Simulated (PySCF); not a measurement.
Family: adamantane-like sesquioxide and sesquichalcogenide cages. Gas-phase values, no solvent. Each species was relaxed from one start; no search for lower structures was made at this level. Multiplicities of some members were assumed. In the def2 sets, heavy atoms carry core potentials.

Method: ωB97X-D3(BJ)/def2-SVP // B3LYP-D3(BJ)/def2-SVP in PySCF. All candidates: neutral, multiplicity 1. 

```yaml
HOMO: -9.32 eV
dipole_moment: 0.00 D
HOMO–LUMO gap: 8.37 eV
```

Which member has these values?
A) Sb4O6
B) As4Se6
C) Ga4O6
D) P4O6

B, As4Se6. The others give Ga4O6: -10.66 eV, 0.00 D, 8.37 eV; P4O6: -10.64 eV, 0.00 D, 11.42 eV; Sb4O6: -9.72 eV, 0.00 D, 10.18 eV
